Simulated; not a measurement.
Gas-phase electronic energies from the program, PBE0-D4/def2-TZVP geometries. CCSD(T)/CBS is the MP2 limit (def2-TZVPP, def2-QZVPP) plus CCSD(T) − MP2 in def2-TZVPP, frozen cores. For Mg outer-core shells are correlated without core-valence functions, which leaves a few kJ/mol of doubt a bond. Each species was taken in one conformer, which may not be the lowest.

Reaction (cleavage of the Si–Si bond): `C=C(S)[SiH2][SiH3]` + `[OH][Mg][OH]` → `[OH][Mg][O][SiH3]` + `C=C([SiH3])S`

```
             species  CCSD(T)/CBS(def2) energy (Eh)
`C=C(S)[SiH2][SiH3]`                    -1056.81769
      `[OH][Mg][OH]`                     -351.53876
 `[OH][Mg][O][SiH3]`                     -641.86598
      `C=C([SiH3])S`                     -766.53644
```

(1) Work out ΔE.

Largest T1 diagnostic among the species: 0.013.

## Answers

(1) ΔE = (-641.86598) + (-766.53644) − (-1056.81769) − (-351.53876) = -0.04597 Eh = -120.7 kJ/mol.

The D4 term adds +7.3 kJ/mol with B3LYP and +4.4 kJ/mol with PBE0; it sums over pairs of atoms, weighted by their polarisabilities, and B3LYP, whose exchange is more repulsive, gets the larger term. From PBE to PBE0 (25 % exact exchange), in def2-TZVPP and without D4, ΔE moves by −9.1 kJ/mol.

B3LYP here is the variant with VWN-RPA as its local correlation; programs differ in this.

Wall-clock times of runs on species here (5 to 13 atoms): PBE0-D4/def2-TZVPP single point (4 runs), 0.6 to 5.5 s each on 2 to 4 threads; CCSD(T)/def2-QZVPP single point, 85 s on 4 threads. They ran on Arm Neoverse V1 or Arm Neoverse V2. The hosts were shared, so the times are rough. The program was a development build.
